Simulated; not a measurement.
Results of a calculation; reference values are marked as such.
Neutral thorium, configuration [Rn] 5f2 6d1 7s1 (not the ground configuration). Level of theory: non-relativistic Kohn-Sham, PBE, spin-polarised, spherical densities, point nucleus; open shells are filled with parallel spins first (spin-orbit coupling, left out, can overturn this in heavy ions); relativity is left out, which matters for an element this heavy (a radial shooting solver on a logarithmic mesh with Libxc functionals). Some entries of the table are withheld. Estimate them.

orbital  occ.  eigenvalue (eV)  r(max) (bohr)
1s up       1        -95952.15        0.01116
1s down     1        -95952.15        0.01116
2s up       1        -16549.80        0.06041
2s down     1        -16549.78        0.06041
2p up       3        -15997.77        0.04676
2p down     3        -15997.76        0.04676
3s up       1        -4127.431         0.1635
3s down     1        -4127.238         0.1635
3p up       3        -3858.952         0.1533
3p down     3        -3858.776         0.1533
3d up       5        -3357.518         0.1196
3d down     5        -3357.388         0.1196
4s up       1        -1017.942         0.3579
4s down     1        -1017.863         0.3579
4p up       3        -895.2393         0.3548
4p down     3        -895.1554         0.3548
4d up       5        -666.9101         0.3428
4d down     5        -666.8080         0.3428
4f up       7        -351.8474         0.2930
4f down     7        -351.6881         0.2930
5s up       1        -214.2580         0.7442
5s down     1        -213.4833         0.7437
5p up       3        -167.9501         0.7696
5p down     3        -167.1060         0.7690
5d up       5         -87.9099         0.8357
5d down     5         -86.9097         0.8345
6s up       1         -30.0781          1.625
6s down     1         -28.8818          1.627
6p up       3         -17.8145            (1)
6p down     3         -16.6646            (2)
7s up       1          -2.7790          4.445
5f up       2          -2.6482          1.103
6d up       1          -2.1602          2.577
5f down     0          -1.4356          1.099

Answer. 
(1) 6p up r(max) (bohr): 1.798
(2) 6p down r(max) (bohr): 1.801

The run behind this took 0.2 s of wall time on one thread (processor not recorded).
